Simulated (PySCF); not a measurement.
Run record: EPR job, `c1([NH])c(onc1)Br` [radical].

Computed with UKS B3LYP, def2-TZVP with a decontracted core on Br, pcH-1 on C H N O, non-relativistic, mean-field spin-orbit, GIAO (PySCF 2.14.0). Geometry: GFN2-xTB. A driver script takes a list of jobs; this job's settings line and coordinates (Å) are shown.

Command:
```bash
OMP_NUM_THREADS=1 python probes_run.py task.json out
```

Input:
```
{"job": {"kind": "epr", "basis": "pcH-1"}, "charge": 0, "multiplicity": 2}
N      1.025559    -1.472415    -0.099694
C      0.214808    -0.471655    -0.045468
C     -1.227306    -0.510609    -0.199240
N     -1.758779     0.658727    -0.093223
O     -0.763925     1.571341     0.134335
C      0.404914     0.932225     0.166646
Br     1.941593     1.906116     0.457541
H      2.003497    -1.229040     0.034248
H     -1.826799    -1.378696    -0.380325
```

What does the run print?

```
UKS, coarse grid
  cycle   1  E = -2874.21290853  |g| = 1.63e+00
  cycle   2  E = -2873.87979483  |g| = 1.12e+00
  cycle   3  E = -2873.92280080  |g| = 9.50e-01
  cycle   4  E = -2874.33340572  |g| = 1.91e-01
  cycle   5  E = -2874.34055892  |g| = 1.14e-01
  cycle   6  E = -2874.34504585  |g| = 4.93e-02
  cycle   7  E = -2874.34598861  |g| = 1.25e-02
  cycle   8  E = -2874.34611064  |g| = 7.79e-03
  cycle   9  E = -2874.34616853  |g| = 4.13e-03
  cycle  10  E = -2874.34617987  |g| = 1.64e-03
  cycle  11  E = -2874.34618378  |g| = 6.85e-04
UKS, final grid
  cycle   1  E = -2874.34622778  |g| = 8.69e-04
  cycle   2  E = -2874.34622713  |g| = 1.61e-03
  cycle   3  E = -2874.34622836  |g| = 2.47e-04
  cycle   4  E = -2874.34622842  |g| = 1.74e-04
  cycle   5  E = -2874.34622848  |g| = 8.49e-05
  cycle   6  E = -2874.34622849  |g| = 4.40e-05
  cycle   7  E = -2874.34622849  |g| = 1.97e-05
E = -2874.34622849 Eh   <S^2> = 0.7703 (exact 0.7500)
g shifts (ppm)      1          2          3
  rmc          -213       -213       -213
  gc            -16         44         41
  oz_so       -2075       4243       8613
  total       -2304       4074       8441
hyperfine (MHz)  atom isotope    a_iso     a_fc   dipolar eigenvalues
    0   14N      19.96      20.01    -26.59    -26.04     52.63
    1   13C     -41.23     -41.16    -18.09      4.35     13.74
    2   13C       6.48       6.45     -7.40     -5.45     12.86
    3   14N      -0.32      -0.21     -2.08      0.95      1.13
    4   17O     -11.08     -10.92    -24.98     11.63     13.34
    5   13C      59.19      57.84    -42.91    -42.02     84.92
    6  79Br       6.63      11.79    -73.06    -34.41    107.47
    7    1H     -37.16     -37.22    -29.03     -6.51     35.54
    8    1H      -6.42      -6.42     -3.18     -2.03      5.21
```

rmc, gc and oz_so are the mass-correction, gauge-correction and orbital-Zeeman/spin–orbit parts of the g shift along its three principal axes; a_iso is the isotropic hyperfine coupling and a_fc its Fermi-contact part. Atoms in this output count from 0.

Get g_iso from the total shifts.

Their mean is 3404 ppm; added to g_e = 2.002319 it gives 2.00572.

How far is ⟨S²⟩ from the pure-spin value?

S = 0.5 gives S(S+1) = 0.75; the run has 0.7703, 0.0203 more.

In short: ⟨S²⟩ 0.770; g_iso 2.0057.

Geometry: GFN2-xTB, one conformer, isolated molecule. Scalar relativity, which matters for contact couplings of copper and heavier atoms, is left out.

The run took 2.3 min wall (grids of density and orbitals included) on Arm Neoverse V1, one thread, on a shared host, and the process peaked at 1.0 GiB of memory.
Labels such as C1 count atoms from 1, the log's own numbers from 0.
